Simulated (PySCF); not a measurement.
Work out the structure from these simulated measurements.

Formula: CH8B2GeO.

- Rotational structure: rotational constants A, B, C: 6.799, 1.561, 1.395 GHz [PBE0-D3(BJ)/def2-SVP]
- Triplet: lowest triplet excitation (Tamm–Dancoff): 4.75 eV [TDA CAM-B3LYP/def2-SVPD]
- Couplings: largest of the computed one-bond spin–spin couplings (means over like bonds): 11B–1H +163.0, 11B–1H +135.4 (×2), 13C–1H +131.8 (×2), 13C–11B +43.8, 13C–11B +36.0, 17O–11B -3.4 Hz [B3LYP/pcJ-1 (pcSseg-1 on Ge), spin–dipole term left out for some pairs]
- 1H NMR: chemical shifts (computed TMS as zero) by class: 7.53 (2 H), 5.59 (1 H), 5.40 (3 H), 3.04 (2 H) ppm [GIAO CAM-B3LYP/pcSseg-2]
- NMR, other nuclei: isotropic shieldings of nuclei other than C and H, by class: 9 (1 B), 46 (1 B), 130 (1 O), 1415 (1 Ge) ppm [GIAO CAM-B3LYP/pcSseg-2]
- UV, first state: lowest singlet excitation: 5.34 eV (232 nm, f = 0.021) [TDDFT CAM-B3LYP/def2-SVPD]
- Valence photoelectron: vertical ionisation energy: 10.19 eV [ΔSCF CAM-B3LYP/def2-SVPD]
- UV, strongest line: among the 10 lowest singlet transitions: S9 at 8.04 eV (154 nm, f = 0.062) [TDDFT CAM-B3LYP/def2-SVPD]
- 13C NMR: chemical shifts (computed TMS as zero) by class: 51.3 (1 C) ppm [GIAO CAM-B3LYP/pcSseg-2]

Electronic properties: PySCF, gas phase, density fitting. Levels stand in brackets. Isolated species at its PBE0-D3(BJ)/def2-SVP geometry (one conformer only). Relativistic effects, spin–orbit coupling among them, are left out although an element past zinc is present. NMR classes are plain means over equivalent atoms (diastereotopic ones count apart unless rotation or inversion swaps them), as if these changed places fast.

Question: What is the compound? Reason from the data.

Answer: Numbering: `[BH2:1][CH2:2][BH:3][O:4][GeH3:5]`. The one carbon: sp3 carbon bound to boron [C2] (51.3 ppm). Hydrogen classes from least to most shielded: 2 H on a three-coordinate boron, B1 (7.53 ppm), 1 H on a three-coordinate boron, B3 (5.59 ppm), 3 H on a germanium bonded to O and 3 H, Ge5 (5.40 ppm, a mean of values up to 0.7 ppm apart in this geometry), 2 H on an sp3 carbon bound to boron, C2 (3.04 ppm). The other shieldings belong to: 9 ppm, three-coordinate boron [B1]; 46 ppm, three-coordinate boron [B3]; 130 ppm, boron-bound oxygen [O4]; 1415 ppm, germanium bonded to O and 3 H [Ge5]. The couplings run between: +163.0 Hz, three-coordinate boron [B3] and its hydrogen; +135.4 Hz, three-coordinate boron [B1] and its hydrogen (with 1 like pair); +131.8 Hz, sp3 carbon bound to boron [C2] and its hydrogen (with 1 like pair); +43.8 Hz, sp3 carbon bound to boron [C2] and three-coordinate boron [B1]; +36.0 Hz, sp3 carbon bound to boron [C2] and three-coordinate boron [B3]; -3.4 Hz, boron-bound oxygen [O4] and three-coordinate boron [B3]. S1 is mainly HOMO→LUMO (weight 0.87); the largest Löwdin shares of the orbital it empties are 0.29 on the boron-bound oxygen, 0.20 on the sp3 carbon bound to boron, 0.20 on a three-coordinate boron and 0.14 on a B–H hydrogen, of the orbital it fills 0.40 on a three-coordinate boron, 0.16 on the sp3 carbon bound to boron, 0.14 on a three-coordinate boron and 0.08 on a B–H hydrogen. The optimised geometry has point group C1 and is an asymmetric top. Structure: `BCB[O][GeH3]`. The assignments are read from this structure; whether some other isomer fits the data as well wasn't checked. NMR values of atoms bound to Ge lack the spin–orbit term that these neighbours bring.

Conformer computed: `[BH2:1][CH2:2][BH:3][O:4][GeH3:5]`: B1–C2–B3–O4 88°, C2–B3–O4–Ge5 -2°.

Run times: 4 timed runs behind this (inputs of 13 atoms) took 43 s to 2.2 min of wall time each, on one thread of Arm Neoverse V1. For example: PBE0-D3(BJ)/def2-SVP geometry optimisation, 65 s; CAM-B3LYP/pcSseg-2 NMR shielding, 68 s; TDDFT CAM-B3LYP/def2-SVPD, 2.2 min. The times give a sense of scale, and aren't a controlled comparison. The hosts were shared, so the times are rough.
